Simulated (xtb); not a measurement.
xtb input (GFN2-xTB):

```bash
xtb mol.xyz --gfn 2 --sp --chrg 0 --uhf 1
```
mol.xyz:
```
17

C      2.64704876    -0.01554759    -0.53069350
C      1.16025362     0.30827824    -0.63417804
C      0.32456717    -0.39793917     0.43977248
C     -1.15037856    -0.07417396     0.33383193
C     -1.65212937     1.01986174     1.01642769
C     -1.95672186    -0.85684296    -0.47379476
H      3.04925245     0.28721528     0.43920325
H      3.22087314     0.49817106    -1.30405283
H      2.82488773    -1.08810147    -0.64085266
H      0.78368951     0.02308611    -1.62062672
H      1.00640377     1.38785025    -0.54987737
H      0.46983665    -1.47813986     0.35364171
H      0.69323787    -0.10923018     1.42770353
H     -2.69357038     1.30153886     0.93367978
H     -1.02051181     1.62404199     1.65359051
H     -1.56261882    -1.71644920    -0.99889036
H     -3.00731875    -0.63180054    -0.60171349
```

Output:

```
           -------------------------------------------------
          |                Calculation Setup                |
           -------------------------------------------------

           -------------------------------------------------
          |                 G F N 2 - x T B                 |
           -------------------------------------------------

        Reference                      10.1021/acs.jctc.8b01176
      * Hamiltonian:
        H0-scaling (s, p, d)           1.850000    2.230000    2.230000
        zeta-weighting                 0.500000
      * Dispersion:
        s8                             2.700000
        a1                             0.520000
        a2                             5.000000
        s9                             5.000000
      * Repulsion:
        kExp                           1.500000    1.000000
        rExp                           1.000000
      * Coulomb:
        alpha                          2.000000
        third order                    shell-resolved
        anisotropic                    true
        a3                             3.000000
        a5                             4.000000
        cn-shift                       1.200000
        cn-exp                         4.000000
        max-rad                        5.000000

          ...................................................
          :                      SETUP                      :
          :.................................................:
          :  # basis functions                  35          :
          :  # atomic orbitals                  35          :
          :  # shells                           23          :
          :  # electrons                        35          :
          :  max. iterations                   250          :
          :  Hamiltonian                  GFN2-xTB          :
          :  restarted?                      false          :
          :  GBSA solvation                  false          :
          :  PC potential                    false          :
          :  electronic temp.          300.0000000     K    :
          :  accuracy                    1.0000000          :
          :  -> integral cutoff          0.2500000E+02      :
          :  -> integral neglect         0.1000000E-07      :
          :  -> SCF convergence          0.1000000E-05 Eh   :
          :  -> wf. convergence          0.1000000E-03 e    :
          :  Broyden damping             0.4000000          :
          :  net charge                          0          :
          :  unpaired electrons                  1          :
          ...................................................

 iter      E             dE          RMSdq      gap      omega  full diag
   1    -18.6290379 -0.186290E+02  0.324E+00    4.32       0.0  T
   2    -18.6641462 -0.351083E-01  0.191E+00    4.00       1.0  T
   3    -18.6646745 -0.528314E-03  0.817E-01    4.26       1.0  T
   4    -18.6656092 -0.934750E-03  0.309E-01    4.03       1.0  T
   5    -18.6664013 -0.792075E-03  0.602E-02    4.12       1.0  T
   6    -18.6664071 -0.575898E-05  0.307E-02    4.11       1.0  T
   7    -18.6664075 -0.488846E-06  0.616E-03    4.11       3.9  T
   8    -18.6664077 -0.137689E-06  0.328E-03    4.12       7.4  T
   9    -18.6664079 -0.193005E-06  0.867E-04    4.12      28.0  T
  10    -18.6664079 -0.123672E-08  0.159E-04    4.12     152.2  T

   *** convergence criteria satisfied after 10 iterations ***

         #    Occupation            Energy/Eh            Energy/eV
      -------------------------------------------------------------
         1        2.0000           -0.6262291             -17.0406
       ...           ...                  ...                  ...
        12        2.0000           -0.4503287             -12.2541
        13        2.0000           -0.4445097             -12.0957
        14        2.0000           -0.4435362             -12.0692
        15        2.0000           -0.4251932             -11.5701
        16        2.0000           -0.4218862             -11.4801
        17        2.0000           -0.4140738             -11.2675
        18        1.0000           -0.3198057              -8.7024 (HOMO)
        19                         -0.1685735              -4.5871 (LUMO)
        20                          0.0713005               1.9402
        21                          0.1176685               3.2019
        22                          0.1302008               3.5429
        23                          0.1305676               3.5529
       ...                                ...                  ...
        35                          0.5503041              14.9745
      -------------------------------------------------------------
                  HL-Gap            0.1512322 Eh            4.1152 eV
             Fermi-level           -0.3055646 Eh           -8.3148 eV

 SCC (total)                   0 d,  0 h,  0 min,  0.007 sec
 SCC setup                      ...        0 min,  0.000 sec (  1.253%)
 Dispersion                     ...        0 min,  0.000 sec (  1.210%)
 classical contributions        ...        0 min,  0.000 sec (  0.724%)
 integral evaluation            ...        0 min,  0.001 sec ( 13.838%)
 iterations                     ...        0 min,  0.003 sec ( 46.436%)
 molecular gradient             ...        0 min,  0.002 sec ( 34.646%)
 printout                       ...        0 min,  0.000 sec (  1.684%)

         :::::::::::::::::::::::::::::::::::::::::::::::::::::
         ::                     SUMMARY                     ::
         :::::::::::::::::::::::::::::::::::::::::::::::::::::
         :: total energy             -18.367524034056 Eh    ::
         :: gradient norm              0.015253745847 Eh/a0 ::
         :: HOMO-LUMO gap              4.115237205475 eV    ::
         ::.................................................::
         :: SCC energy               -18.666389150693 Eh    ::
         :: -> isotropic ES            0.003382537504 Eh    ::
         :: -> anisotropic ES          0.005304063572 Eh    ::
         :: -> anisotropic XC          0.014720575613 Eh    ::
         :: -> dispersion             -0.009726033100 Eh    ::
         :: repulsion energy           0.298865116637 Eh    ::
         :: add. restraining           0.000000000000 Eh    ::
         :: total charge              -0.000000000000 e     ::
         :::::::::::::::::::::::::::::::::::::::::::::::::::::

           -------------------------------------------------
          |                Property Printout                |
           -------------------------------------------------

    * Orbital Energies and Occupations

         #    Occupation            Energy/Eh            Energy/eV
      -------------------------------------------------------------
         1        2.0000           -0.6262291             -17.0406
       ...           ...                  ...                  ...
         6        2.0000           -0.5305782             -14.4378
         7        2.0000           -0.5104331             -13.8896
         8        2.0000           -0.5029216             -13.6852
         9        2.0000           -0.4857738             -13.2186
        10        2.0000           -0.4821841             -13.1209
        11        2.0000           -0.4706831             -12.8079
        12        2.0000           -0.4503287             -12.2541
        13        2.0000           -0.4445097             -12.0957
        14        2.0000           -0.4435362             -12.0692
        15        2.0000           -0.4251932             -11.5701
        16        2.0000           -0.4218862             -11.4801
        17        2.0000           -0.4140738             -11.2675
        18        1.0000           -0.3198057              -8.7024 (HOMO)
        19                         -0.1685735              -4.5871 (LUMO)
        20                          0.0713005               1.9402
        21                          0.1176685               3.2019
        22                          0.1302008               3.5429
        23                          0.1305676               3.5529
        24                          0.1511750               4.1137
        25                          0.1737242               4.7273
        26                          0.1742834               4.7425
        27                          0.1785855               4.8596
        28                          0.2087089               5.6793
        29                          0.2384764               6.4893
       ...                                ...                  ...
        35                          0.5503041              14.9745
      -------------------------------------------------------------
                  HL-Gap            0.1512322 Eh            4.1152 eV
             Fermi-level           -0.3055646 Eh           -8.3148 eV

     #   Z          covCN         q      C6AA      α(0)
     1   6 C        3.750    -0.100    22.471     6.761
     2   6 C        3.800    -0.047    21.411     6.588
     3   6 C        3.808    -0.065    21.735     6.636
     4   6 C        2.939     0.027    27.404     8.586
     5   6 C        2.849    -0.098    30.449     9.044
     6   6 C        2.849    -0.098    30.448     9.044
     7   1 H        0.924     0.033     2.544     2.495
     8   1 H        0.924     0.033     2.543     2.494
     9   1 H        0.924     0.033     2.545     2.495
    10   1 H        0.924     0.030     2.585     2.514
    11   1 H        0.924     0.030     2.586     2.515
    12   1 H        0.924     0.037     2.495     2.470
    13   1 H        0.924     0.037     2.496     2.471
    14   1 H        0.925     0.037     2.490     2.468
    15   1 H        0.925     0.037     2.492     2.469
    16   1 H        0.925     0.037     2.492     2.469
    17   1 H        0.925     0.037     2.490     2.468

 Mol. C6AA /au·bohr⁶  :       2276.104957
 Mol. C8AA /au·bohr⁸  :      49902.397085
 Mol. α(0) /au        :         73.983995

Wiberg/Mayer (AO) data.
largest (>0.10) Wiberg bond orders for each atom

 ---------------------------------------------------------------------------
     #   Z sym  total        # sym  WBO       # sym  WBO       # sym  WBO
 ---------------------------------------------------------------------------
     1   6 C    3.996 --     2 C    1.019     9 H    0.988     7 H    0.988
                             8 H    0.987
     2   6 C    3.997 --     1 C    1.019     3 C    0.994    11 H    0.978
                            10 H    0.978
     3   6 C    3.997 --     4 C    1.001     2 C    0.994    13 H    0.974
                            12 H    0.974
     4   6 C    3.989 --     5 C    1.484     6 C    1.484     3 C    1.001
     5   6 C    3.740 --     4 C    1.484    15 H    0.981    14 H    0.979
                             6 C    0.253
     6   6 C    3.739 --     4 C    1.484    16 H    0.981    17 H    0.979
                             5 C    0.253
     7   1 H    0.999 --     1 C    0.988
     8   1 H    0.998 --     1 C    0.987
     9   1 H    0.999 --     1 C    0.988
    10   1 H    0.999 --     2 C    0.978
    11   1 H    0.999 --     2 C    0.978
    12   1 H    0.999 --     3 C    0.974
    13   1 H    0.999 --     3 C    0.974
    14   1 H    0.998 --     5 C    0.979
    15   1 H    0.999 --     5 C    0.981
    16   1 H    0.999 --     6 C    0.981
    17   1 H    0.998 --     6 C    0.979
 ---------------------------------------------------------------------------

Topologies differ in total number of bonds
Writing topology from bond orders to xtbtopo.mol

molecular dipole:
                 x           y           z       tot (Debye)
 q only:        0.138      -0.018      -0.007
   full:        0.141      -0.013      -0.013       0.363
molecular quadrupole (traceless):
Note: The following floating-point exceptions are signalling: IEEE_UNDERFLOW_FLAG IEEE_DENORMAL
normal termination of xtb
                xx          xy          yy          xz          yz          zz
 q only:        0.281      -0.148      -0.044       0.164       0.298      -0.237
  q+dip:        0.406      -0.524       0.460       1.016       2.205      -0.866
   full:        0.259      -0.306       0.186       0.527       1.013      -0.445

           -------------------------------------------------
          | TOTAL ENERGY              -18.367524034056 Eh   |
          | GRADIENT NORM               0.015253745847 Eh/α |
          | HOMO-LUMO GAP               4.115237205475 eV   |
           -------------------------------------------------

------------------------------------------------------------------------
------------------------------------------------------------------------
 total:
 SCF:
```
